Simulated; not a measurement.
The numbers below are computed, except where a source is named.
Species: Rf IV. Configuration: [Rn] 5f14 7d1 (not the ground configuration). Code: a radial shooting solver on a logarithmic mesh with Libxc functionals. Model: Dirac Kohn-Sham, BLYP, spin-unpolarised, spherical densities, point nucleus; open shells are shared between the two j in proportion to 2j + 1.

Radial electron density D(r) = 4 pi r^2 rho(r):

r (bohr),D(r) (e/bohr)
0.0005715,25.33
0.0007934,37.03
0.001101,53.15
0.001529,74.39
0.002122,100.5
0.002946,129.5
0.00409,156.4
0.005678,173.5
0.007882,174.0
0.01094,160.0
0.01519,150.1
0.02108,166.8
0.02927,200.2
0.04063,201.5
0.0564,172.0
0.0783,187.7
0.1087,203.3
0.1509,147.5
0.2095,150.7
0.2908,135.5
0.4037,67.21
0.5648,58.92
0.7841,42.89
1.089,22.96
1.511,9.864
2.098,2.284
2.912,0.2483
4.042,0.2783
5.611,0.2264
7.79,0.03649
10.81,0.0008788

D(r) has 6 maxima, at r = 0.00672, 0.0349, 0.0995, 0.238, 0.543, 4.56 bohr, and minima at 0.0151, 0.0611, 0.173, 0.489, 3.28 bohr, inside which lie 2.16, 10.67, 30.34, 63.99, 100.10 electrons.

The calculation behind this took 0.28 s of wall time on one thread (processor not recorded).
